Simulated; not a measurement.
Relaxation path of H5OSi2 (intended: SMILES [SiH2]O[SiH3]) (every atom displaced at random, sigma 0.40 A). Calculation: B3LYP (VWN5)/def2-TZVP, unrestricted as run.

SMILES: [SiH2]O[SiH3]
```xyz
8

Si     1.5434    -0.6787     0.2400
O     -0.0028    -0.7110     1.0132
Si    -1.1668     0.8990    -0.1253
H      1.8664    -1.9585    -0.5075
H      2.5657     0.9028     0.3743
H     -1.5943     1.7762    -0.0578
H     -1.3105    -0.8752    -1.6574
H     -1.9011     0.6454     0.7205
```
Charge 0, spin multiplicity 2.

Energy above the end point at the optimiser's evaluations (trial steps that it rejected included):

| evaluation | kcal/mol |
|---|---|
| 1 | 340.80 |
| 5 | 24.34 |
| 10 | 0.93 |
| 14 | 0.13 |
| 18 | 0.11 |
| 22 | 0.06 |
| 27 | 0.04 |
| 31 | 0.06 |
| 35 | 0.01 |
| 39 | 0.03 |
| 44 | 0.00 |
| 48 | 0.00 |

Distances along the way (Å):

```tsv
evaluation	Si3–H7	O2–Si3	Si3–H6
1	2.35	2.29	0.98
10	1.48	1.65	1.48
19	1.48	1.64	1.48
29	1.48	1.64	1.48
38	1.48	1.64	1.48
48	1.48	1.64	1.48
```

Outcome: the intended bonds are there; minimum (C1). <S²> = 0.75.
